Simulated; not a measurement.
Reactions of C$_{2}$H$_{5}$NSi, SMILES `[SiH3]C1=NC1`.

Calculated with an electronic-structure code (gas phase, PBE0-D4/def2-TZVP geometries, no zero-point term in ΔE). CCSD(T)/CBS is the MP2 limit (def2-TZVPP, def2-QZVPP) plus CCSD(T) − MP2 in def2-TZVPP, frozen cores. This one scheme is used for every species. DFT in def2-TZVPP. def2 core potentials past Kr. For Ge, Sn outer-core shells are correlated without core-valence functions, which leaves a few kJ/mol of doubt a bond. Scalar relativity is left out up to krypton. Each species was taken in one conformer, which may not be the lowest.

| reaction | PBE-D4 (kcal/mol) | B2PLYP (kcal/mol) | CCSD(T)/CBS(def2) (kcal/mol) |
| --- | --- | --- | --- |
| `[SiH3]C1=NC1` + `[OH][SnH2][Cl]` → `[SiH3][O][SnH2][Cl]` + `C1=NC1` | -16.3 | -20.4 | -20.8 |
| `[SiH3]C1=NC1` + `C=C(O)SS` → `C=C([SiH3])SS` + `OC1=NC1` | -1.6 | -1.4 | -1.6 |
| `[SiH3]C1=NC1` + `CSCS` → `CSCS[SiH3]` + `C1=NC1` | -10.3 | -8.4 | -10.1 |
| `[SiH3]C1=NC1` + `NB(O)F` → `O[SiH2]C1=NC1` + `NBF` | 4.8 | 3.6 | 3.6 |
| `[SiH3]C1=NC1` + `[OH][SnH2][OH]` → `[OH][SnH2][O][SiH3]` + `C1=NC1` | -16.6 | -20.7 | -21.0 |
| `[SiH3]C1=NC1` + `N[SiH2][SiH](F)S` → `N[SiH2][SiH](F)[SiH3]` + `SC1=NC1` | 21.5 | 25.9 | 27.3 |
| `[SiH3]C1=NC1` + `[BH2][SnH2][CH3]` → `[BH2][SnH]([CH3])[SiH3]` + `C1=NC1` | -5.7 | -3.0 | -4.3 |
| `[SiH3]C1=NC1` + `F[SiH](F)S` → `F[SiH](F)S[SiH3]` + `C1=NC1` | -10.7 | -9.8 | -11.0 |
| `[SiH3]C1=NC1` + `F[CH](F)[GeH3]` → `F[CH](F)[GeH2][SiH3]` + `C1=NC1` | -2.5 | -0.1 | -0.9 |

Largest T1 diagnostic: 0.014, for `[OH][SnH2][OH]`.

Wall times of runs on species here (6 to 13 atoms): PBE-D4/def2-TZVPP single point (23 runs), 0.45 to 4.3 s each on 2 to 4 threads; CCSD(T)/def2-QZVPP single point, 2.8 min on 2 threads. They ran on various AMD EPYC, Arm Neoverse and Intel Xeon processors (where recorded). Some hosts were shared, and the program was a development build.
